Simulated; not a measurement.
Two structures, one formula

The two ends of one reaction step of C7H17B, closed shell (PBE0-D4/def2-TZVP).

A:

```xyz
25
angstrom
B 0.0891 -0.7777 -1.3189
C 1.0078 -0.0664 1.5145
C 0.2697 0.2168 -2.5200
C 0.8584 -2.1441 -1.3572
C -0.8807 -0.4653 -0.1121
C -0.3117 0.4811 0.9744
C -0.0835 1.8827 0.4147
C -1.3170 0.5700 2.1199
H 1.7795 -0.0974 0.7395
H 1.3823 0.5608 2.3286
H 0.8844 -1.0812 1.9027
H 0.2381 -0.3148 -3.4781
H 1.2835 0.6385 -2.4695
H -0.4346 1.0497 -2.5535
H 1.1277 -2.5286 -0.3701
H 1.7355 -2.1613 -2.0090
H 0.1478 -2.8749 -1.7742
H -1.1668 -1.3988 0.3889
H -1.8060 -0.0098 -0.4893
H 0.6691 1.8887 -0.3765
H -1.0078 2.2958 0.0012
H 0.2600 2.5571 1.2044
H -2.2773 0.9565 1.7675
H -0.9541 1.2362 2.9086
H -1.4934 -0.4137 2.5635
```

B:

B1  (1.132, -0.745, -0.797)
C2  (1.843, -0.408, 0.564)
C3  (1.134, 0.316, -1.957)
C4  (0.685, -2.225, -1.088)
C5  (-1.787, -0.205, -0.138)
C6  (-1.423, 0.703, 0.765)
C7  (-1.149, 2.125, 0.396)
C8  (-1.268, 0.366, 2.212)
H9  (2.895, -0.711, 0.454)
H10  (1.859, 0.656, 0.816)
H11  (1.457, -0.974, 1.415)
H12  (0.411, 0.121, -2.752)
H13  (2.129, 0.271, -2.424)
H14  (1.017, 1.346, -1.609)
H15  (0.405, -2.793, -0.198)
H16  (1.560, -2.737, -1.517)
H17  (-0.109, -2.311, -1.834)
H18  (-1.989, -1.232, 0.144)
H19  (-1.907, 0.054, -1.184)
H20  (-1.294, 2.304, -0.670)
H21  (-1.805, 2.802, 0.954)
H22  (-0.122, 2.400, 0.657)
H23  (-1.956, 0.962, 2.822)
H24  (-0.257, 0.603, 2.559)
H25  (-1.462, -0.689, 2.407)
(Å)

Computed with an electronic-structure code (basis: def2-TZVPP); correlated methods freeze the cores. B3LYP uses VWN-RPA correlation.

Which structure is lower at CCSD(T), and by how much? (To be estimated.)

By the calculation: A, by 16.14 kcal/mol (electronic energy, against the other). By their contacts, A is C₇H₁₇B ([CH3][B]([CH3])[CH2][C]([CH3])([CH3])[CH3]) and B is a complex of C₃H₉B ([CH3][B]([CH3])[CH3]) + C₄H₈ (C=C(C)C).

All methods give the same order:

| method | E(B) − E(A) (kcal/mol) |
| --- | --- |
| SPW92 | 21.75 |
| PBE-D4 | 14.25 |
| BLYP-D4 | 9.12 |
| r2SCAN-D4 | 14.98 |
| B97M-V | 14.15 |
| PBE0-D4 | 17.14 |
| B3LYP-D4 | 11.60 |
| r2SCAN0-D4 | 17.12 |
| BHLYP-D4 | 14.11 |
| CAM-B3LYP-D4 | 14.23 |
| wB97X-V | 17.65 |
| wB97M-V | 15.81 |
| B2PLYP | 13.10 |
| PBE-QIDH | 19.60 |
| RPA on PBE | 16.47 |
| HF | 10.49 |
| MP2 | 18.24 |
| CCSD | 16.08 |
| CCSD(T) | 16.14 |

T1 diagnostic: at most 0.010.

Labels in which every atom is bracketed show which atoms are joined, not bond orders.

For scale, one of the runs: CCSD(T)/def2-TZVPP, 486 basis functions, launched by `dft run in.yaml --threads 4 --pin off --events-out ev --progress --plain --max-ram 66560MiB --backend cuda --devices 0, --max-vram 37GiB`. Time: 53 s of wall clock on 4 CPU threads of an AMD EPYC 7R13 and a share of one NVIDIA H100; the host was shared. Peak host memory: 1.3 GiB.
